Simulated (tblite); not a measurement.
Method: GFN2-xTB as coded in tblite; computed harmonic values from a numerical Hessian at the method's own geometry, unscaled. Against measured fundamentals such values can be off by several per cent, at times by over 20. Modes of hydrogen on silicon can be 10 to 20 % off. One conformer each. Thermal functions are those of the rigid rotor and harmonic oscillator, without mixing of conformers.

Problem. Order these by their ideal-gas entropy at 200 K and 1 bar, highest first (J/(mol K)).
A. `CC(=O)c1ccsc1C(=O)F`
B. `C=Cc1[nH]nc(S[SiH3])c1N`
C. `CC=C=CC1CCC1`
D. `C1([C@@H]2[C@H]3[C@@H]2C3)CCC1`
E. `CS[Si@@H](CC#N)[SiH2]N`
F. `CC1=C(C)CC=CC1`
G. `C[C@@H]1C[SiH2][C@H]2[SiH2]O[SiH2][C@H]21`

Solution. E (415.8), A (385.6), B (379.5), G (366.3), C (349.1), F (330.6), D (324.9).

```tsv
SMILES	atoms	mass (u)	symmetry number	modes under 300 cm⁻¹	ZPE (kJ/mol)	S translation (J/(mol K))	S rotation	S vibration	S	Cp
CS[Si@@H](CC#N)[SiH2]N	18	162.01	1	11	327.0	164.0	122.5	129.3	415.8	154.1
CC(=O)c1ccsc1C(=O)F	16	172.00	1	8	268.6	164.8	122.4	98.5	385.6	127.0
C=Cc1[nH]nc(S[SiH3])c1N	19	171.03	1	8	350.2	164.7	123.3	91.5	379.5	142.0
C[C@@H]1C[SiH2][C@H]2[SiH2]O[SiH2][C@H]21	23	174.04	1	6	451.6	164.9	121.9	79.5	366.3	140.5
CC=C=CC1CCC1	20	108.09	1	6	455.9	159.0	115.1	75.0	349.1	104.4
CC1=C(C)CC=CC1	20	108.09	2	5	457.0	159.0	107.0	64.6	330.6	103.8
C1CC([C@@H]2[C@@H]3C[C@@H]32)C1	20	108.09	1	4	462.8	159.0	112.5	53.5	324.9	85.9
```

Entropies and Cp are for 200 K and 1 bar.

Timing: 5 of the runs behind this (GFN2-xTB harmonic vibrations; inputs of 18 to 23 atoms) took 0.52 to 6.2 s of wall time each (median 1.5 s), on one thread of various Arm Neoverse and Intel Xeon processors. The hosts were shared with other jobs.
